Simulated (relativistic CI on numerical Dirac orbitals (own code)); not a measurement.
Ac IV: computed level list

These numbers are calculated, not measured: Dirac-Coulomb-Breit CI, separate exchange-only KLI orbitals for each configuration, model QED (radiative potential, 1s self-energy scaled to tabulated hydrogen-like ionisation energies), valence Slater integrals scaled by 0.85, P86 correlation energy added to each configuration (own radial code, finite nucleus).

CI space (outside the closed core [Xe] 4f14 5d10): 6s2 6p6, 6s2 6p5 6d, 6s2 6p5 6f, 6s2 6p5 5f, 6s2 6p5 7s, 6s2 6p5 7p, 6s 6p6 6d, 6s2 6p5 8s, 6s2 6p5 7d, 6s2 6p5 8p, 6s 6p6 6f, 6s2 6p5 5g, 6s2 6p5 9s, 6s2 6p5 8d, 6s2 6p5 7f, 6s2 6p5 9p, 6s 6p6 5f, 6s 6p6 7p, 6s 6p6 7s, 6s 6p6 8s, 6s 6p6 7d, 6p6 5f2, 6p5 5f2 6d, 6p5 5f2 6f, 6p5 5f3, 6p5 5f2 7s, 6p5 5f2 7p, 6p6 6d2, 6p5 6d3, 6p5 6d2 6f, 6p5 5f 6d2, 6p5 6d2 7s, 6p5 6d2 7p. Double excitations out of closed p, d and f shells are left out; levels of such configurations are missing from the list, as are those of other unlisted configurations, and high levels can miss mixing partners. These lack a partner that the ground configuration has and come out too high: 6s2 6p5 8s, 6s2 6p5 7d, 6s2 6p5 8p, 6s2 6p5 5g, 6s2 6p5 9s.

```csv
No.,Configuration,Term,J,E (cm⁻¹),%,Next component (%),jj configuration (%)
1,6s2 6p6,1S,0,0.0,100,,closed (100)
2,6s2 6p5 6d,3P°,0,141684.7,100,,6p3/2^3 6d3/2 (100)
3,6s2 6p5 6d,3P°,1,144777.2,84,13 3D°,6p3/2^3 6d3/2 (79)
4,6s2 6p5 6d,3P°,2,150132.6,53,35 3D°,6p3/2^3 6d5/2 (53)
5,6s2 6p5 6d,3F°,4,150406.5,100,,6p3/2^3 6d5/2 (100)
6,6s2 6p5 6d,3F°,3,150693.0,62,27 1F°,6p3/2^3 6d3/2 (98)
7,6s2 6p5 5f,3D,1,151925.4,99,,6p3/2^3 5f5/2 (99)
8,6s2 6p5 6d,1D°,2,154800.6,52,26 3F°,6p3/2^3 6d3/2 (60)
9,6s2 6p5 5f,3D,2,156093.0,84,14 3F,6p3/2^3 5f5/2 (65)
10,6s2 6p5 5f,3G,5,159441.7,100,,6p3/2^3 5f7/2 (100)
11,6s2 6p5 6d,3D°,3,159745.5,64,36 1F°,6p3/2^3 6d5/2 (98)
12,6s2 6p5 5f,3G,4,159992.5,62,33 1G,6p3/2^3 5f5/2 (99)
13,6s2 6p5 5f,3D,3,161849.7,56,34 3F,6p3/2^3 5f7/2 (75)
14,6s2 6p5 7s,3P°,2,164251.7,91,4 6s2 6p5 6d 3P°,6p3/2^3 7s (91)
15,6s2 6p5 5f,1F,3,165112.6,47,32 3G,6p3/2^3 5f5/2 (76)
16,6s2 6p5 7s,1P°,1,165656.8,57,32 3P°,6p3/2^3 7s (89)
17,6s2 6p5 5f,3F,4,168918.6,64,31 1G,6p3/2^3 5f7/2 (99)
18,6s2 6p5 5f,1D,2,174322.9,52,44 3F,6p3/2^3 5f7/2 (64)
19,6s2 6p5 6d,3D°,1,176065.7,49,31 1P°,6p3/2^3 6d5/2 (66)
20,6s2 6p5 7p,3S,1,197560.0,51,41 3P,6p3/2^3 7p1/2 (92)
21,6s2 6p5 7p,3D,2,199389.0,51,36 1D,6p3/2^3 7p1/2 (99)
22,6s2 6p5 6d,3F°,2,207822.5,69,24 1D°,6p1/2 6p3/2^4 6d3/2 (98)
23,6s2 6p5 7p,3D,3,208827.0,99,,6p3/2^3 7p3/2 (99)
24,6s2 6p5 7p,1P,1,209435.3,61,21 3S,6p3/2^3 7p3/2 (92)
25,6s2 6p5 7p,3P,2,211931.0,69,30 1D,6p3/2^3 7p3/2 (99)
26,6s2 6p5 6d,3D°,2,213005.8,41,38 3P°,6p1/2 6p3/2^4 6d5/2 (98)
27,6s2 6p5 6d,3F°,3,214498.1,37,37 1F°,6p1/2 6p3/2^4 6d5/2 (99)
28,6s2 6p5 5f,3G,3,215950.5,65,25 1F,6p1/2 6p3/2^4 5f5/2 (99)
29,6s2 6p5 7p,1S,0,216157.0,60,39 3P,6p3/2^3 7p3/2 (99)
30,6s2 6p5 5f,3D,3,218669.2,40,38 3F,6p1/2 6p3/2^4 5f7/2 (96)
```

Energies count from the lowest computed level; ° marks odd parity. Filled j subshells are mostly left out of the jj labels.

The mean weight of the leading LS term, summed over parents, in these 30 levels is 67 %, and that of the leading jj configuration (from the same eigenvectors) 89 %, so jj coupling describes them better and the LS labels are nominal.

Correlation outside the listed configurations is missing or only estimated: errors of thousands of cm⁻¹ between configurations and terms are usual at this charge. Rates and lifetimes follow the computed energies and can be off by large factors. The fine structure of a lone outer electron comes out too small, for d and f at times inverted, and misplaced configurations move strength between like terms.

LS names give the leading component of a level, which can be under half, so a name can repeat, a term be missing and a line seem to break the LS rules.

Run time: the calculation behind this took 10 s on one thread of Intel Xeon Platinum 8259CL (Skylake/Cascade Lake). The host was shared with other jobs, which can slow a run.
